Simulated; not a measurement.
The gradient vanishes at this geometry of Ge(OH)4 (point group C2v).

```xyz
9

O      1.2517     1.5522     0.0000
Ge     0.0000     0.2876     0.0000
O     -1.3324    -0.9506     0.0000
O     -1.2520     1.5520     0.0000
O      1.3325    -0.9503     0.0000
H      2.1199     1.1291     0.0000
H     -1.0633    -1.8745     0.0000
H     -2.1201     1.1287     0.0000
H      1.0635    -1.8744     0.0000
```
Charge 0, spin multiplicity 1.

### Question
Is this stationary point a minimum or a saddle point for B3LYP (VWN5)/def2-TZVP, restricted? Give the evidence from the Hessian.

### Answer
First-order saddle, 187i cm⁻¹. Harmonic wavenumbers (cm⁻¹): 187i, 200, 263, 317, 322, 393 (the lowest ones). The lowest imaginary mode moves mainly H7, H9. Stepping along it and relaxing lowers the energy by 166.0 kJ/mol: the bonds are kept (that point against this one: Ge–O 1.77 against 1.78/1.82 Å; sorted bond angles differing by up to 61°), and the point group is then S4 (minimum).
